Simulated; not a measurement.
Effect of the nuclear size on the rutherfordium ion Rf6+, [Rn] 5f12. All-electron calculation, Dirac Kohn-Sham, exchange-only LDA, spin-unpolarised, spherical densities, finite nucleus; open shells fill j = l - 1/2 first; Fermi nuclear charge, rms radius 5.95 fm. Program: a radial shooting solver on a logarithmic mesh with Libxc functionals. The rms radius is varied about that value; shifts are against it.

[
 {"rms radius (fm)": "5.3341", "total energy shift (eV)": "-234", "density at nucleus (e/bohr^3)": "1.86e+07", "1s1/2 shift (meV)": "-86500", "2s1/2 shift (meV)": "-16700", "5p1/2 shift (meV)": "-37.4", "6s1/2 shift (meV)": "-70.5", "6p1/2 shift (meV)": "-6.21", "5f7/2 shift (meV)": "7.01", "7s1/2 (empty) shift (meV)": "-16.7"},
 {"rms radius (fm)": "5.4829", "total energy shift (eV)": "-178", "density at nucleus (e/bohr^3)": "1.822e+07", "1s1/2 shift (meV)": "-66000", "2s1/2 shift (meV)": "-12700", "5p1/2 shift (meV)": "-28.5", "6s1/2 shift (meV)": "-53.7", "6p1/2 shift (meV)": "-4.74", "5f7/2 shift (meV)": "5.34", "7s1/2 (empty) shift (meV)": "-12.7"},
 {"rms radius (fm)": "5.9532", "total energy shift (eV)": "0", "density at nucleus (e/bohr^3)": "1.711e+07", "1s1/2 shift (meV)": "0.000", "2s1/2 shift (meV)": "0.000", "5p1/2 shift (meV)": "0.000", "6s1/2 shift (meV)": "0.000", "6p1/2 shift (meV)": "0.000", "5f7/2 shift (meV)": "0.000", "7s1/2 (empty) shift (meV)": "0.000"},
 {"rms radius (fm)": "6.5068", "total energy shift (eV)": "214", "density at nucleus (e/bohr^3)": "1.599e+07", "1s1/2 shift (meV)": "79300", "2s1/2 shift (meV)": "15300", "5p1/2 shift (meV)": "34.4", "6s1/2 shift (meV)": "64.5", "6p1/2 shift (meV)": "5.73", "5f7/2 shift (meV)": "-6.42", "7s1/2 (empty) shift (meV)": "15.3"},
 {"rms radius (fm)": "6.7152", "total energy shift (eV)": "296", "density at nucleus (e/bohr^3)": "1.56e+07", "1s1/2 shift (meV)": "110000", "2s1/2 shift (meV)": "21100", "5p1/2 shift (meV)": "47.6", "6s1/2 shift (meV)": "89.1", "6p1/2 shift (meV)": "7.92", "5f7/2 shift (meV)": "-8.88", "7s1/2 (empty) shift (meV)": "21.1"}
]

Slopes of the eigenvalues against <r^2> in GHz/fm^2, as finite differences over the two radii next to the reference (eigenvalue slopes, not the field-shift constants of lines): 1s1/2 2860000, 2s1/2 552000, 5p1/2 1240, 6s1/2 2330, 6p1/2 206, 5f7/2 -232, 7s1/2 (empty) 551.

Cost: 5 timed runs behind this took 0.2 to 0.21 s of wall time each (median 0.2 s), on one thread (processor not recorded).
